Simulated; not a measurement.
Stretching the Si2–O1 bond in H4OSi (SMILES O[SiH3]) (multiplicity 1 held, fragments rigid). Energies count from the point at 1.653 Å.
Geometry at that point (charge 0, multiplicity 1):
```csv
atom,x (Å),y (Å),z (Å)
O,1.0387,-0.3347,-0.2562
Si,-0.5088,0.1297,0.0921
H,1.7621,0.0911,0.2094
H,-0.8430,-0.1066,1.5186
H,-1.3792,-0.6922,-0.7709
H,-0.7258,1.5694,-0.1959
```

```csv
level,energy at R = 5.289 Å (kJ/mol),cost
R-HF/cc-pV(D+d)Z,932.0,-
U-HF/cc-pV(D+d)Z,366.8,-
R-MP2/cc-pV(D+d)Z,472.4,-
U-MP2/cc-pV(D+d)Z,507.3,-
R-SCS-MP2/cc-pV(D+d)Z,400.5,-
U-SCS-MP2/cc-pV(D+d)Z,497.4,-
R-CCSD/cc-pV(D+d)Z,567.3,-
U-CCSD/cc-pV(D+d)Z,472.6,-
R-CCSD(T)/cc-pV(D+d)Z,347.1,-
U-CCSD(T)/cc-pV(D+d)Z,478.4,-
R-CCSDT/cc-pV(D+d)Z,481.8,-
R-CCSDT(Q)/cc-pV(D+d)Z,472.3,-
"CASSCF(4,3)/cc-pV(D+d)Z",422.6,-
"SC-NEVPT2 on CASSCF(4,3)/cc-pV(D+d)Z",494.3,×1
"FIC-NEVPT4(SD) on CASSCF(4,3)/cc-pV(D+d)Z",476.6,×1
"FIC-MRCISD on CASSCF(4,3)/cc-pV(D+d)Z",471.9,-
"FIC-MRCISD+Q on CASSCF(4,3)/cc-pV(D+d)Z",475.4,×1
```

The rows run from 347.1 (R-CCSD(T)/cc-pV(D+d)Z) to 932.0 kJ/mol (R-HF/cc-pV(D+d)Z). In cc-pV(D+d)Z the value moves R-HF 932.0, R-MP2 472.4, R-CCSD 567.3, R-CCSD(T) 347.1, a shift of -585.0 from R-HF to R-CCSD(T). At this distance restricted coupled cluster has broken down, R-CCSD ending too high and R-CCSD(T) far too low (FIC-MRCISD+Q gives 475.4 kJ/mol): this is a failure of these methods on a closed-shell reference, and neither value is the bond's true energy.

R- and RO- levels are restricted; in cc, def2 and unpolarised 6-31G sets they are followed outwards from rest. U- levels take the lowest unrestricted solution at each point, which mixes spins at long bonds. Active spaces are followed from a long bond inwards. Curves can end on different states.

Frozen-core correlation.

Doubts at one or more of the structures used: a restricted determinant that unrestricted orbitals would lower (R-HF/cc-pV(D+d)Z, R-MP2/cc-pV(D+d)Z, R-SCS-MP2/cc-pV(D+d)Z, R-CCSD/cc-pV(D+d)Z, R-CCSD(T)/cc-pV(D+d)Z, R-CCSDT/cc-pV(D+d)Z, R-CCSDT(Q)/cc-pV(D+d)Z); a spin-contaminated determinant (U-HF/cc-pV(D+d)Z, U-MP2/cc-pV(D+d)Z, U-SCS-MP2/cc-pV(D+d)Z, U-CCSD/cc-pV(D+d)Z, U-CCSD(T)/cc-pV(D+d)Z); other coupled-cluster roots lie near (R-CCSD/cc-pV(D+d)Z, R-CCSD(T)/cc-pV(D+d)Z, R-CCSDT/cc-pV(D+d)Z, R-CCSDT(Q)/cc-pV(D+d)Z); T1 above 0.05 (R-CCSD/cc-pV(D+d)Z, R-CCSD(T)/cc-pV(D+d)Z, R-CCSDT/cc-pV(D+d)Z, R-CCSDT(Q)/cc-pV(D+d)Z); active orbitals that take no part (CASSCF(4,3)/cc-pV(D+d)Z, SC-NEVPT2 on CASSCF(4,3)/cc-pV(D+d)Z, FIC-NEVPT4(SD) on CASSCF(4,3)/cc-pV(D+d)Z, FIC-MRCISD on CASSCF(4,3)/cc-pV(D+d)Z, FIC-MRCISD+Q on CASSCF(4,3)/cc-pV(D+d)Z).

Programs: an electronic-structure code. Each number belongs to the level named beside it.

Costs are rough ratios of core time to FIC-NEVPT4(SD) on CASSCF(4,3)/cc-pV(D+d)Z (about 1.5 s over the structures, on one shared machine); a dash marks a level with no comparable run of its own.
